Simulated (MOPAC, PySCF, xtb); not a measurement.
Noncovalent pair: HF (SMILES F) (first 2 atoms) with C3H6O (SMILES CC(C)=O); geometry from B3LYP-D3(BJ)/def2-TZVP, rigid monomers moved along the line of their centres of mass till H2···O6 is 2.27 Å.
(charge 0, multiplicity 1):
```xyz
12

F      0.548    -0.266     0.370
H     -0.028    -0.299     1.130
C      1.196     0.049     4.196
C     -0.288    -0.194     4.223
C     -0.952    -0.265     5.571
O     -0.942    -0.326     3.203
H      1.387     1.079     4.512
H      1.703    -0.600     4.913
H      1.598    -0.097     3.197
H     -2.034    -0.282     5.461
H     -0.625    -1.175     6.082
H     -0.646     0.576     6.196
```

Interaction energies are E(AB) − E(A) − E(B) at the monomers' geometry in the complex; basis-set methods are counterpoise corrected.

Rows in 6-31G* carry no dispersion term and start afresh at each structure (6-31G* with six Cartesian d functions). MP2/6-31G* freezes PySCF's default core. The state that PM7 reach isn't checked; PM7 holds dispersion and hydrogen-bond terms.

Programs: MOPAC for PM7 (differences of heats of formation); PySCF for 6-31G* rows; xtb for the GFN methods. Each number belongs to the level named beside it.

One of these levels gives -6.64 kcal/mol for the interaction energy. Name it.
A. GFN-FF
B. MP2/6-31G*
C. PM7

B, MP2/6-31G*. The others give -8.22 (GFN-FF), -4.12 (PM7)
